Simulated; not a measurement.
Reactions of CH5ClSSi, SMILES `C[SiH](S)Cl`.

Gas-phase electronic energies from the program, PBE0-D4/def2-TZVP geometries. CBS: MP2 limit from def2 TZ/QZ plus the TZ coupled-cluster correction, frozen cores. This one scheme is used for every species, atoms too. DFT in def2-TZVPP. No spin–orbit coupling; open shells (•) take unrestricted orbitals. Spin–orbit coupling would lower the free atoms: a little for F. One conformer a species, not always the lowest.

```
                                     reaction  B2PLYP (eV)  CCSD/CBS(def2) (eV)
            `C[SiH](S)Cl` → CH₃SH + `[SiH]Cl`         3.23                 3.31
              `C[SiH](S)Cl` → CH₄ + `S[Si]Cl`         1.29                 1.43
             `C[SiH](S)Cl` → `CCl` + `[SiH]S`         3.39                 3.51
       `C[SiH](S)Cl` + H₂ → `C[SiH2]Cl` + H₂S         0.40                 0.41
       `C[SiH](S)Cl` → `[CH3]`• + `S[SiH]Cl`•         3.94                 4.08
`C[SiH](S)Cl` + CH₃NH₂ → `CN[SiH](S)Cl` + CH₄        -0.72                -0.71
   `C[SiH](S)Cl` + HCl → `C[SiH](Cl)Cl` + H₂S        -0.44                -0.43
  `C[SiH](S)Cl` + CH₃OH → `CO[SiH](C)S` + HCl        -0.03                -0.03
               `C[SiH](S)Cl` → HCl + `C[Si]S`         2.75                 2.83
  `C[SiH](S)Cl` + F• → `C[SiH]([S])Cl`• + H–F        -2.01                -2.02
```

Give the CCSD(T)/CBS values in the same order. (Best estimate.)

Computed: 3.35, 1.42, 3.52, 0.47, 4.17, -0.72, -0.41, -0.03, 2.83, -2.05 eV.

Largest T1 diagnostic: 0.016, for `[SiH]S`.

Wall times of runs on species here (2 to 13 atoms): PBE0-D4/def2-TZVPP single point (21 runs), 0.05 to 8 s each on 2 to 4 threads, plus one NVIDIA H100 GPU for one of the runs; PBE0-D4/def2-TZVP vibrational analysis (19 runs), 0.15 s to 2.1 min each on 2 to 4 threads. They ran on various AMD EPYC, Arm Neoverse and Intel Xeon processors (where recorded). Some hosts and some GPUs were shared with other jobs. The program was a development build.
